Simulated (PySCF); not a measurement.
The aim was a calculation of C6H10O, charge -1, doublet, at a GFN2-xTB geometry (a state made from the parent by changing its charge; the spin is typed, not shown lowest) (in this run its highest filled SCF level lies above zero, so its values depend strongly on the basis, on diffuse functions most of all) with R2SCAN/6-31G in PySCF.

PySCF was given this input:
```python
from pyscf import gto, scf, dft

mol = gto.M(
    atom='''
O     2.39776947    0.43521367    0.09774069
C     1.10754478    0.20299544    0.06731539
C     0.09634761    1.31715256    0.25994202
C    -1.18468351    1.02011330   -0.52995696
C    -1.76663174   -0.32341563   -0.10309212
C    -0.74732093   -1.43850132   -0.31174654
C     0.53338526   -1.13963547    0.47799032
H    -0.19907437    1.45057853    1.32754437
H     0.53070798    2.26509336   -0.07203351
H    -1.93388380    1.81155179   -0.37736419
H    -0.94856821    0.98444114   -1.59742373
H    -2.68713438   -0.53706999   -0.66539485
H    -2.03102262   -0.27618323    0.95900636
H    -1.18467022   -2.40011957   -0.00356403
H    -0.50536451   -1.50700903   -1.37629905
H     1.27582020   -1.92352235    0.29972039
H     0.26918539   -1.18172325    1.56117011
''',
    basis='6-31g',
    charge=-1,
    spin=1,
    verbose=4,
)

mf = dft.UKS(mol)
mf.func = 'r2scan'
mf.kernel()
```

What the program printed (banner, timings and long lists left out):

```
PySCF version 2.14.0

[INPUT] verbose = 4
[INPUT] num. atoms = 17
[INPUT] num. electrons = 55
[INPUT] charge = -1
[INPUT] spin (= nelec alpha-beta = 2S) = 1
[INPUT] symmetry False subgroup None
[INPUT] Mole.unit = angstrom
[INPUT] Symbol           X                Y                Z      unit          X                Y                Z       unit  Magmom
[...]
nuclear repulsion = 307.382926456138
number of shells = 55
number of NR pGTOs = 194
number of NR cGTOs = 83
basis = 6-31g
ecp = {}

******** <class 'pyscf.dft.uks.UKS'> ********
method = UKS
initial guess = minao
damping factor = 0
level_shift factor = 0
DIIS = <class 'pyscf.scf.diis.CDIIS'>
diis_start_cycle = 1
diis_space = 8
diis_damp = 0
SCF conv_tol = 1e-09
SCF conv_tol_grad = None
SCF max_cycles = 50
direct_scf = True
direct_scf_tol = 1e-13
number electrons alpha = 28  beta = 27
XC library pyscf.dft.libxc version 7.1.2
    S. Lehtola, C. Steigemann, M. J. T. Oliveira, and M. A. L. Marques,  SoftwareX 7, 1–5 (2018)
XC functionals = LDA,VWN
    P. A. M. Dirac,  Math. Proc. Cambridge Philos. Soc. 26, 376 (1930)
    F. Bloch,  Z. Phys. 57, 545 (1929)
    S. H. Vosko, L. Wilk, and M. Nusair,  Can. J. Phys. 58, 1200 (1980)
radial grids:
    Treutler-Ahlrichs [JCP 102, 346 (1995); DOI:10.1063/1.469408] (M4) radial grids

becke partition: Becke, JCP 88, 2547 (1988); DOI:10.1063/1.454033
pruning grids: <function nwchem_prune>
grids dens level: 3
symmetrized grids: False
atomic radii adjust function: <function treutler_atomic_radii_adjust>
small_rho_cutoff = 0
<class 'pyscf.dft.uks.UKS'> does not have attributes  func
Set gradient conv threshold to 3.16228e-05
tot grids = 196872
init E= -307.503667786357

cycle= 1 E= -306.709208316255  delta_E= 0.794  |g|= 0.775  |ddm|= 2.83
cycle= 2 E= -302.482365113578  delta_E= 4.23  |g|= 2.16  |ddm|= 14.2
cycle= 3 E= -306.758395936648  delta_E= -4.28  |g|= 0.684  |ddm|= 14.1
cycle= 4 E= -307.003728831843  delta_E= -0.245  |g|= 0.137  |ddm|= 1.18
cycle= 5 E= -307.011469786325  delta_E= -0.00774  |g|= 0.112  |ddm|=    2
cycle= 6 E= -307.019887418554  delta_E= -0.00842  |g|= 0.0534  |ddm|= 1.12
cycle= 7 E= -307.021375998389  delta_E= -0.00149  |g|= 0.00518  |ddm|= 0.129
cycle= 8 E= -307.02138663632  delta_E= -1.06e-05  |g|= 0.0039  |ddm|= 0.0227
cycle= 9 E= -307.021395344019  delta_E= -8.71e-06  |g|= 0.000728  |ddm|= 0.0176
cycle= 10 E= -307.021395706633  delta_E= -3.63e-07  |g|= 0.000222  |ddm|= 0.00242
cycle= 11 E= -307.021395738663  delta_E= -3.2e-08  |g|= 6.26e-05  |ddm|= 0.00123
cycle= 12 E= -307.021395739193  delta_E= -5.3e-10  |g|= 5.48e-05  |ddm|= 0.000133
cycle= 13 E= -307.021395740682  delta_E= -1.49e-09  |g|= 2.89e-06  |ddm|= 6.55e-05
cycle= 14 E= -307.021395740683  delta_E= -1.36e-12  |g|= 2.22e-06  |ddm|= 2.64e-05
Extra cycle  E= -307.021395740679  delta_E= 4.89e-12  |g|= 3.95e-06  |ddm|= 3.06e-05
converged SCF energy = -307.021395740679  <S^2> = 0.75104575  2S+1 = 2.0010455
```

**Question.** Find the mistake and give the fix.

**Answer.** The functional was set on a name that is no attribute, so the default LDA ran. The run ends without an error, but with the wrong result: -307.02140 Eh against -309.56842 Eh for the correct input (2.55 Eh). Signs: functional in use LDA,VWN in place of r2scan. Mend: mf.xc.
```diff
 mf = dft.UKS(mol)
-mf.func = 'r2scan'
+mf.xc = 'r2scan'
 mf.kernel()
```
